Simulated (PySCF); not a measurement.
Compound: C2H2BCl2 (doublet state).
Bonds: C1–C2 (double), C2–B3, B3–Cl4, B3–Cl5. Hydrogens: H6, H7 on C1.

A GFN2-xTB structure was refined with PySCF 2.14.0, PBE0-D3(BJ)/def2-SVP geometry optimisation, gas phase. Its GFN2-xTB values:

```tsv
coordinate	GFN2-xTB
C1=C2	1.285 Å
C1–H6	1.084 Å
C2–B3	1.464 Å
B3–Cl4	1.748 Å
C1–C2–B3	179.7°
C2–B3–Cl4	120.4°
Cl4–B3–Cl5	119.0°
```

How do these coordinates change at the PBE0-D3(BJ)/def2-SVP level?

```tsv
coordinate	PBE0-D3(BJ)/def2-SVP (Å or °)	change
C2–B3	1.492	+0.028
C1=C2	1.301	+0.016
C1–H6	1.100	+0.016
B3–Cl4	1.757	+0.009
Cl4–B3–Cl5	119.4	+0.4
C1–C2–B3	179.9	+0.2
C2–B3–Cl4	120.3	-0.1
```

The energy falls by 3.8 kJ/mol over 4 energy and gradient evaluations, the largest force component goes from 0.0140 to 3.3e-04 Eh/bohr, and the atoms move by 0.023 Å rms after alignment. The bond that changes most is C2–B3 (ends: carbon bonded to B and C; boron bonded to C and 2 Cl), which lengthens by 0.028 Å. Bonds longer at the end by more than 0.005 Å: 6 of 6; shorter: 0. Rotational constants go from 3153, 2587, 1434 to 3104, 2529, 1407 MHz.

The run used 88 basis functions and 31 SCF cycles in all.

PBE0-D3(BJ)/def2-SVP frequencies: not computed here. ⟨S²⟩ = 0.759 (exact for a doublet: 0.75).

Run time: the PBE0-D3(BJ)/def2-SVP geometry optimisation behind this (7 atoms in its input) took 16 s of wall time on one thread (processor not recorded).
